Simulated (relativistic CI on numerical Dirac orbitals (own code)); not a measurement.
# Line list: Electric-dipole lines, Th V

Computed by Dirac-Coulomb-Breit CI, separate exchange-only KLI orbitals for each configuration, model QED (radiative potential, 1s self-energy scaled to tabulated hydrogen-like ionisation energies), valence Slater integrals scaled by 0.85, P86 correlation energy added to each configuration (own radial code, finite nucleus).

CI space (outside the closed core [Xe] 4f14 5d10): 6s2 6p6, 6s2 6p5 6d, 6s2 6p5 5f, 6s2 6p5 6f, 6s2 6p5 7s, 6s 6p6 6d, 6s2 6p5 7p, 6s2 6p5 7d, 6s2 6p5 8s, 6s 6p6 6f, 6s2 6p5 8p, 6p6 5f2, 6p5 5f2 6d, 6p5 5f3, 6p5 5f2 6f, 6p5 5f2 7s, 6p5 5f2 7p. Double excitations out of closed p, d and f shells are left out; levels of such configurations are missing from the list, as are those of other unlisted configurations, and high levels can miss mixing partners.

```tsv
λ vac (nm)	Lower	Upper	A (s⁻¹)	log gf	S velocity/length
30.716	6s2 6p6 1S_0 [1]	6s2 6p5 7d 1P°_1 [55]	3.61e+10	0.19	0.51
38.225	6s2 6p6 1S_0 [1]	6s2 6p5 6d 1P°_1 [31]	7.96e+10	0.72	0.62
41.550	6s2 6p5 6d 3F°_4 [14]	6s 6p6 6d 3D_3 [78]	2.70e+10	0.69	0.76
42.124	6s2 6p5 6d 3F°_3 [12]	6s 6p6 6d 3D_2 [75]	2.60e+10	0.54	0.74
43.339	6s2 6p5 6d 3D°_3 [16]	6s 6p6 6d 3D_3 [78]	1.12e+10	0.34	0.73
48.201	6s2 6p6 1S_0 [1]	6s2 6p5 7s 1P°_1 [19]	2.88e+10	0.48	0.64
50.058	6s2 6p6 1S_0 [1]	6s2 6p5 6d 3D°_1 [17]	8.35e+09	-0.03	0.49
66.124	6s2 6p5 6d 3F°_2 [24]	6s2 6p5 6f 3G_3 [70]	8.79e+09	0.61	0.83
67.530	6s2 6p5 6d 3P°_2 [13]	6s2 6p5 6f 3D_3 [49]	5.47e+09	0.42	0.79
68.018	6s2 6p5 6d 3F°_3 [12]	6s2 6p5 6f 3G_4 [44]	8.33e+09	0.72	0.85
68.483	6s2 6p5 6d 3F°_4 [14]	6s2 6p5 6f 3G_5 [46]	9.72e+09	0.88	0.83
69.339	6s2 6p5 6d 1D°_2 [15]	6s2 6p5 6f 1F_3 [53]	7.16e+09	0.56	0.81
69.803	6s2 6p5 6d 3F°_3 [28]	6s2 6p5 6f 3G_4 [73]	9.57e+09	0.80	0.81
72.074	6s2 6p5 6d 3D°_3 [16]	6s2 6p5 6f 3F_4 [54]	7.74e+09	0.73	0.80
117.68	6s2 6p5 6d 3F°_4 [14]	6s2 6p5 7p 3D_3 [29]	1.84e+09	0.43	0.71
137.97	6s2 6p5 6d 3F°_3 [12]	6s2 6p5 7p 3D_2 [26]	1.28e+09	0.26	0.64
141.66	6s2 6p5 7p 3D_2 [26]	6s2 6p5 7d 3F°_3 [39]	2.39e+09	0.70	0.89
171.37	6s2 6p5 7p 3D_3 [29]	6s2 6p5 7d 3F°_4 [41]	2.08e+09	0.92	0.87
174.28	6s2 6p5 7p 3P_2 [32]	6s2 6p5 7d 3D°_3 [45]	1.59e+09	0.71	0.89
175.91	6s2 6p5 7s 3P°_2 [18]	6s2 6p5 7p 3D_3 [29]	1.17e+09	0.58	0.93
```

Terms are leading LS components. Brackets give the number of a level in order of energy, since labels repeat. The list gives strong lines, with weight on those to low levels, among the lowest 81 of 2310 levels, so that lines to higher ones, which can be the strongest, are missing. Levels whose partners in the same complex of configurations lie outside the list can be far off, and so can their lines. Rates are taken at the computed energies, electric ones in the length gauge. A velocity-to-length ratio far from 1 marks an uncertain rate.

At this charge configurations can still be misplaced by up to about 7 % of their energy. Levels and lines within the n = 5 or 6 shells can be off by up to 10 % or somewhat more, and those that change n by about 2 %, since core polarisation is missing. Levels that differ in their count of f electrons can be misplaced by several ten thousand cm⁻¹, since the correlation energy of f electrons is missing or only estimated; rates across such gaps can be off by orders of magnitude.

LS names give the leading component of a level, which can be under half, so a name can repeat, a term be missing and a line seem to break the LS rules.

The calculation behind this took 4.8 s of wall time on one thread of Arm Neoverse N1. The host was shared with other jobs, which can slow a run.
